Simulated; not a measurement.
Consider the cleavage of the B–Si bond: `C[SiH2]B(O)Cl` + NH₃ → `NB(O)Cl` + `C[SiH3]`.

Isolated molecules relaxed with PBE0-D4/def2-TZVP; ΔE leaves out vibrations. CCSD(T)/CBS is the MP2 limit (def2-TZVPP, def2-QZVPP) plus CCSD(T) − MP2 in def2-TZVPP, frozen cores. This one scheme is used for every species. Functionals use def2-TZVPP. B3LYP here is the variant with VWN-RPA as its local correlation; programs differ in this. One conformer a species, not always the lowest.

`C[SiH2]B(O)Cl`:

Z-matrix (Å, degrees):
```
C
Si 1 1.873
H 1 1.092 2 110.0
H 1 1.092 2 111.0 3 -120.1
H 1 1.092 2 110.9 3 119.5
B 2 2.029 1 111.9 3 -57.0
H 2 1.496 1 110.6 3 -178.8
H 2 1.492 1 110.3 3 63.2
Cl 6 1.769 2 118.4 1 44.0
O 6 1.347 2 125.9 1 -136.5
H 10 0.961 6 113.1 2 1.1
```

NH₃:

```xyz
4

N    -0.171   -0.056   -0.216
H     0.059   -0.892    0.307
H     0.703    0.351   -0.525
H    -0.590    0.597    0.435
```

`NB(O)Cl`:

```xyz
7

N     0.691    0.035    0.863
B    -0.117   -0.103   -0.264
O    -1.164    0.739   -0.475
Cl    0.236   -1.404   -1.439
H     1.471   -0.566    1.051
H     0.526    0.753    1.546
H    -1.644    0.545   -1.282
```

`C[SiH3]`:

Z-matrix (Å, degrees):
```
C
Si 1 1.871
H 1 1.092 2 110.8
H 1 1.092 2 110.8 3 -120.0
H 1 1.092 2 110.8 3 120.0
H 2 1.488 1 110.7 3 -179.9
H 2 1.488 1 110.7 3 -59.9
H 2 1.488 1 110.7 3 60.1
```

| level | ΔE (kJ/mol) | difference from CCSD(T)/CBS |
| --- | --- | --- |
| PBE-D4 | -118.3 | 9.6 |
| r2SCAN-D4 | -130.9 | -3.0 |
| PBE0-D4 | -126.1 | 1.8 |
| B3LYP-D4 | -132.0 | -4.1 |
| ωB97M-V | -134.7 | -6.8 |
| B2PLYP | -136.2 | -8.3 |
| r2SCAN | -132.1 | -4.2 |
| SCS-MP2/def2-TZVPP | -135.9 | -8.0 |
| HF/def2-QZVPP | -154.5 | -26.6 |
| SCS-MP2/def2-QZVPP | -135.2 | -7.3 |
| CCSD(T)/CBS | -127.9 | 0 |

Largest T1 diagnostic among the species: 0.013.

From PBE to PBE0 (25 % exact exchange), in def2-TZVPP and without D4, ΔE moves by −7.8 kJ/mol. The D4 term adds +5.1 kJ/mol with B3LYP and +3.2 kJ/mol with PBE0; it sums over pairs of atoms, weighted by their polarisabilities, and B3LYP, whose exchange is more repulsive, gets the larger term. In def2-TZVPP, CCSD(T) changes the Hartree–Fock value by +25.1 kJ/mol (the triples alone add +4.0 kJ/mol) and MP2 changes it by +20.3 kJ/mol.

CCSD(T)/CBS has its own doubt, a few kJ/mol and more with outer-core shells, so smaller differences from it don't rank the levels.

Wall-clock times of runs on species here (4 to 11 atoms): PBE0-D4/def2-TZVPP single point (4 runs), 0.46 to 2.5 s each; B3LYP-D4/def2-TZVPP single point (4 runs), 0.83 to 3.9 s each; B97M-V/def2-TZVPP single point (3 runs), 1.2 to 4.4 s each; PBE0-D4/def2-TZVP relaxation (4 runs), 2.4 to 26 s each; MP2/def2-QZVPP single point (2 runs), 13 to 16 s each; PBE0-D4/def2-TZVP vibrational analysis (3 runs), 7.5 to 64 s each. They ran on 2 to 4 threads of AMD EPYC 7R13 or Arm Neoverse V2 (where recorded). Some hosts were shared with other jobs. The program was a development build.
